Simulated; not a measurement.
Q: The mean radii <r> (bohr) of the occupied orbitals of an atom or ion are listed with their occupations. Calculated with a radial shooting solver on a logarithmic mesh with Libxc functionals: scalar-relativistic Kohn-Sham, exchange-only B88, spin-unpolarised, spherical densities, point nucleus.

| orbital | occ. | <r> |
|---|---|---|
| 1s | 2 | 0.01081 |
| 2s | 2 | 0.04539 |
| 2p | 6 | 0.04466 |
| 3s | 2 | 0.1180 |
| 3p | 6 | 0.1263 |
| 3d | 10 | 0.1159 |
| 4s | 2 | 0.2524 |
| 4p | 6 | 0.2796 |
| 4d | 10 | 0.2887 |
| 4f | 14 | 0.2762 |
| 5s | 2 | 0.5045 |
| 5p | 6 | 0.5794 |
| 5d | 10 | 0.6616 |
| 6s | 2 | 1.078 |
| 6p | 6 | 1.370 |
| 5f | 14 | 0.8631 |
| 6d | 4 | 2.232 |
| 7p | 2 | 4.591 |

Name the element and its charge.

A: Z = 106, seaborgium, charge 0: Sg in [Rn] 5f14 6d4 7p2. The 1s radius gives Z: for a bare nucleus <r> = (2 gamma + 1)/(2Z) with gamma = sqrt(1 - (Z/c)^2), 0.0107 bohr for Z = 106, and screening makes it slightly larger (0.01081 here). The occupations add up to 106, and the charge is Z minus that.

Cost: the calculation behind this needed 0.17 s of wall time on one thread (processor not recorded).
